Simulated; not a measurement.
Results of a calculation; reference values are marked as such.
Kinetic energies: the exact non-interacting value of the Kohn-Sham orbitals and orbital-free approximations, as 100 (|E| - |E exact|)/|E exact|, negative where the magnitude is too small. Species: Ca+ [Ar] 4s1; Rg [Rn] 5f14 6d10 7s1; Li2+ 1s1. Code: a radial shooting solver on a logarithmic mesh with Libxc functionals. Model: non-relativistic Kohn-Sham, PBE, spin-polarised, spherical densities, point nucleus. Every spin shell is full or empty, so the densities are truly spherical. Functionals are evaluated on that one density, not self-consistently.

\begin{tabular}{lrrr}
functional & Ca+ & Rg & Li2+ \\ \hline
exact (hartree) & 676.466 & 40074.9 & 4.48115 \\
Thomas-Fermi & -6.94 & -4.14 & -8.48 \\
von Weizsacker & -43.31 & -68.31 & 0.00 \\
TF + vW & +49.75 & +27.55 & +91.52 \\
TF + vW/9 & -0.64 & -0.62 & +2.63 \\
TF + vW/5 & +4.40 & +2.20 & +11.52 \\
APBEK & +0.20 & +0.05 & +2.00 \\
Perdew 92 & -0.63 & -0.61 & +2.65 \\
Thakkar & -0.20 & -0.86 & +2.35 \\
Pearson & -1.40 & -0.74 & -2.43 \\
LKT & +27.96 & +14.08 & +62.41 \\
PG1 & +22.46 & +10.94 & +55.06 \\
DePristo-Kress & +0.02 & -0.20 & +2.73 \\
Ernzerhof & -0.11 & -0.45 & +6.49 \\
\end{tabular}

Timing: 3 timed runs behind this took 0.1 to 0.55 s of wall time each, on one thread (processor not recorded).
